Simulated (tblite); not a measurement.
Parent: `[H]/[N:1]=[CH:2]\[CH2:3][CH2:4][S:5][SiH3:6]` with N1–C2–C3–C4 124°, C2–C3–C4–S5 179°, C3–C4–S5–Si6 -80°, C3H9NSSi.

Computed geometry: GFN2-xTB, gas phase. One conformer each, not checked by frequencies here.

| coordinate of the parent | value |
| --- | --- |
| N1=C2 | 1.251 Å |
| C2–C3 | 1.503 Å |
| C3–C4 | 1.523 Å |
| C4–S5 | 1.831 Å |
| S5–Si6 | 2.142 Å |
| N1–C2–C3 | 128.4° |
| C2–C3–C4 | 110.6° |
| C3–C4–S5 | 112.2° |
| C4–S5–Si6 | 101.6° |

Question: How does the shared frame change in `[H]/[N:1]=[C:2](\[CH2:3][CH2:4][S:5][SiH3:6])[CH:7]1[CH2:8][CH2:9]1` with N1–C2–C3–C4 2°, C2–C3–C4–S5 -177°, C3–C4–S5–Si6 -68°, N1–C2–C7–C8 35°, C6H13NSSi? Atoms pair as N1 = N1, C2 = C2, C3 = C3, C4 = C4, S5 = S5, Si6 = Si6 (parent first).

Answer: 
| parent | relative | value in the relative | change |
| --- | --- | --- | --- |
| N1=C2 | N1=C2 | 1.260 Å | +0.009 |
| C2–C3 | C2–C3 | 1.518 Å | +0.015 |
| C3–C4 | C3–C4 | 1.517 Å | -0.006 |
| C4–S5 | C4–S5 | 1.829 Å | -0.002 |
| S5–Si6 | S5–Si6 | 2.142 Å | 0.000 |
| N1–C2–C3 | N1–C2–C3 | 127.3° | -1.1 |
| C2–C3–C4 | C2–C3–C4 | 114.1° | +3.5 |
| C3–C4–S5 | C3–C4–S5 | 112.3° | +0.1 |
| C4–S5–Si6 | C4–S5–Si6 | 102.1° | +0.5 |

Of the parent's bonds, C2–C3 changes most (+0.015 Å). Bonds of the relative outside the shared frame: C2–C7 1.477, C7–C8 1.510, C8–C9 1.485, C7–C9 1.510 Å. Point group C1 → C1.

Question: How does the shared frame change in `[H]/[N:4]=[C:3](/[CH2:2][CH3:1])[CH2:5][CH2:6][S:7][SiH3:8]` with C1–C2–C3–N4 4°, C2–C3–C5–C6 -116°, C3–C5–C6–S7 67°, C5–C6–S7–Si8 -94°, C5H13NSSi? Atoms pair as N1 = N4, C2 = C3, C3 = C5, C4 = C6, S5 = S7, Si6 = Si8 (parent first).

Answer: 
```csv
parent,relative,value in the relative,change
N1=C2,N4=C3,1.259 Å,+0.008
C2–C3,C3–C5,1.516 Å,+0.013
C3–C4,C5–C6,1.525 Å,+0.002
C4–S5,C6–S7,1.832 Å,+0.001
S5–Si6,S7–Si8,2.148 Å,+0.006
N1–C2–C3,N4–C3–C5,124.9°,-3.5
C2–C3–C4,C3–C5–C6,111.5°,+0.9
C3–C4–S5,C5–C6–S7,112.4°,+0.2
C4–S5–Si6,C6–S7–Si8,103.2°,+1.6
```

Of the parent's bonds, C2–C3 changes most (+0.013 Å). Bonds of the relative outside the shared frame: C1–C2 1.521, C2–C3 1.499 Å. Point group C1 → C1.

Question: How does the shared frame change in `[H]/[N:1]=[C:2](\[CH2:3][SiH3:4])[CH2:5][CH2:6][S:7][SiH3:8]` with N1–C2–C3–Si4 -90°, N1–C2–C5–C6 3°, C2–C5–C6–S7 179°, C5–C6–S7–Si8 167°, C4H13NSSi2? Atoms pair as N1 = N1, C2 = C2, C3 = C5, C4 = C6, S5 = S7, Si6 = Si8 (parent first).

Answer: 
```tsv
parent	relative	value in the relative	change
N1=C2	N1=C2	1.261 Å	+0.010
C2–C3	C2–C5	1.502 Å	-0.001
C3–C4	C5–C6	1.517 Å	-0.006
C4–S5	C6–S7	1.833 Å	+0.002
S5–Si6	S7–Si8	2.137 Å	-0.005
N1–C2–C3	N1–C2–C5	118.8°	-9.6
C2–C3–C4	C2–C5–C6	112.4°	+1.8
C3–C4–S5	C5–C6–S7	109.9°	-2.3
C4–S5–Si6	C6–S7–Si8	99.8°	-1.8
```

Of the parent's bonds, N1–C2 changes most (+0.010 Å). Bonds of the relative outside the shared frame: C2–C3 1.493, C3–Si4 1.913 Å. Point group C1 → C1.

Cost: 4 timed runs behind this (GFN2-xTB geometry optimisation; inputs of 15 to 22 atoms) took 0.77 to 1.9 s of wall time each, on one thread of Arm Neoverse V1 or Intel Xeon Platinum 8488C. The hosts were shared with other jobs, which can slow a run.
